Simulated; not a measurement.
`FCBCF`. Charge 0, multiplicity 1.

```
atom   x (Å)   y (Å)   z (Å)
  F1   1.169  -2.226   0.456
  C2   0.343  -1.290  -0.147
  B3   0.366   0.118   0.502
  C4  -0.513   1.263  -0.073
  F5  -1.282   0.905  -1.175
  H6   0.620  -1.215  -1.209
  H7  -0.684  -1.683  -0.150
  H8   1.051   0.364   1.452
  H9  -1.189   1.647   0.705
 H10   0.119   2.117  -0.360
```

Problem. What are the harmonic wavenumbers in cm⁻¹ at PBE0-D4/def2-TZVP (finite differences of forces, unscaled)? (Estimate.)

Solution. The program gave: 107, 136, 177, 332, 499, 557, 599, 814, 959, 992, 1069, 1091, 1197, 1242, 1258, 1339, 1380, 1415, 1422, 2635, 3009, 3011, 3041, 3046.

Problem. Is this a minimum?

Solution. Yes, all 24 modes are real.

Problem. Give the ideal-gas thermochemistry at 298.15 K and 1 bar (rigid rotor, harmonic oscillator; point group Cs, symmetry number 1).

Solution. Zero-point energy 187.4 kJ/mol; H(298) − E = 205.8 kJ/mol; entropy 322.8 J/(mol·K), of which translation 163.2, rotation 108.8, vibration 50.8; G(298) − E = 109.5 kJ/mol.

Problem. Rotational constants (cm⁻¹)?

Solution. 0.4799, 0.07503, 0.06646.

Wall times of runs on this molecule (10 atoms): PBE0-D4/def2-TZVP relaxation, 12 s; PBE0-D4/def2-TZVP vibrational analysis, 81 s. They ran on 4 threads of Arm Neoverse V2. The hosts were shared, and the program was a development build.
